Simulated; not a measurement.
Values are calculated unless marked as measured or tabulated.
Ca II, configuration [Ne] 3s2 3p5 4s1 3d1 (not the ground configuration). Code: a radial shooting solver on a logarithmic mesh with Libxc functionals. Model: scalar-relativistic Kohn-Sham, PBEsol, spin-unpolarised, spherical densities, finite nucleus; Fermi nuclear charge, rms radius 3.4776 fm.

X-ray form factor f0, the Fourier transform of the density (f0(0) = 19):

sin(theta)/lambda (1/angstrom),f0 (electrons)
0.05,18.457
0.1,17.158
0.15,15.648
0.2,14.192
0.25,12.845
0.3,11.622
0.4,9.643
0.5,8.296
0.6,7.405
0.8,6.206
1,5.171
1.25,3.974
1.5,3.018
2,1.905

Time and hardware: the run behind this took 0.12 s of wall time on one thread (processor not recorded).
